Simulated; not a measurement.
Consider the formal exchange of groups at a C–Si bond: `N=C([SiH3])[SeH]` + CH₄ → `CC(=N)[SeH]` + SiH₄.

Calculated with an electronic-structure code (gas phase, PBE0-D4/def2-TZVP geometries, no zero-point term in ΔE). CBS: MP2 limit from def2 TZ/QZ plus the TZ coupled-cluster correction, frozen cores. This one scheme is used for every species. Functionals use def2-TZVPP. B3LYP here is the variant with VWN-RPA as its local correlation; programs differ in this. For Se outer-core shells are correlated without core-valence functions, which leaves a few kJ/mol of doubt a bond. Scalar relativity is left out up to krypton. One conformer a species, not always the lowest.

Q: Is it downhill or uphill in electronic energy at CCSD(T)/CBS, and by how much? (Estimate.)

A: The calculation gave: Uphill: ΔE = +15.4 kJ/mol.

Q: What do these levels give: PBE-D4, r2SCAN-D4, PBE0-D4, B3LYP-D4, r2SCAN, PBE0, B3LYP, HF/def2-TZVPP, MP2/def2-TZVPP, SCS-MP2/def2-TZVPP, MP2/def2-QZVPP, CCSD/CBS(def2)? (Best estimate.)

A: the program gave: PBE-D4 16.1, r2SCAN-D4 14.0, PBE0-D4 13.4, B3LYP-D4 16.3, r2SCAN 13.5, PBE0 11.5, B3LYP 12.8, HF/def2-TZVPP 4.5, MP2/def2-TZVPP 13.3, SCS-MP2/def2-TZVPP 11.8, MP2/def2-QZVPP 15.1, CCSD/CBS(def2) 13.9 kJ/mol.

Largest T1 diagnostic among the species: 0.012.

In def2-TZVPP, CCSD(T) changes the Hartree–Fock value by +8.0 kJ/mol (the triples alone add +1.5 kJ/mol) and MP2 changes it by +8.8 kJ/mol. The D4 term adds +3.5 kJ/mol with B3LYP and +1.9 kJ/mol with PBE0; it sums over pairs of atoms, weighted by their polarisabilities, and B3LYP, whose exchange is more repulsive, gets the larger term.

Wall-clock times of runs on species here (5 to 9 atoms): PBE-D4/def2-TZVPP single point (4 runs), 0.3 to 1.7 s each; r2SCAN-D4/def2-TZVPP single point (4 runs), 0.6 to 3.7 s each; PBE0-D4/def2-TZVP vibrational analysis (3 runs), 1.7 to 84 s each; CCSD(T)/def2-TZVPP single point (4 runs), 0.55 to 86 s each. They ran on 2 to 4 threads of Arm Neoverse V2 (where recorded). Some hosts were shared, and the program was a development build.
